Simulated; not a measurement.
Consider the redistribution: `[SiH3][CH2][GaH2]` + `S[S][GeH3]` → `[SiH3][CH2][GaH][SH]` + `[SH][GeH3]`.

Isolated molecules relaxed with PBE0-D4/def2-TZVP; ΔE leaves out vibrations. CCSD(T)/CBS adds triple-zeta CCSD(T) − MP2 to the extrapolated MP2 energy (def2 sets, frozen cores). DFT in def2-TZVPP. B3LYP here is the variant with VWN-RPA as its local correlation; programs differ in this. For Ga, Ge outer-core shells are correlated without core-valence functions, which leaves a few kJ/mol of doubt a bond. Scalar relativity is left out up to krypton. One conformer a species, not always the lowest.

```
         level  ΔE (eV)
        r2SCAN    -1.54
         B3LYP    -1.48
 HF/def2-QZVPP    -1.59
MP2/def2-QZVPP    -1.60
```

What does CCSD(T)/CBS give? (An estimate is asked.)

The program gave: -1.57 eV. The listed levels differ from it by 0.03, 0.09, -0.02, -0.03 eV.

Largest T1 diagnostic among the species: 0.013.

From PBE to PBE0 (25 % exact exchange), in def2-TZVPP and without D4, ΔE moves by −0.06 eV.

CCSD(T)/CBS has its own doubt, a few kJ/mol and more with outer-core shells, so smaller differences from it don't rank the levels.

Wall-clock times of runs on species here (6 to 11 atoms): PBE0-D4/def2-TZVPP single point (4 runs), 1.6 to 11 s each on 2 to 4 threads; PBE0-D4/def2-TZVP vibrational analysis (3 runs), 33 s to 3.4 min each on 2 threads. They ran on various Arm Neoverse and Intel Xeon processors (where recorded). Some hosts were shared with other jobs. The program was a development build.
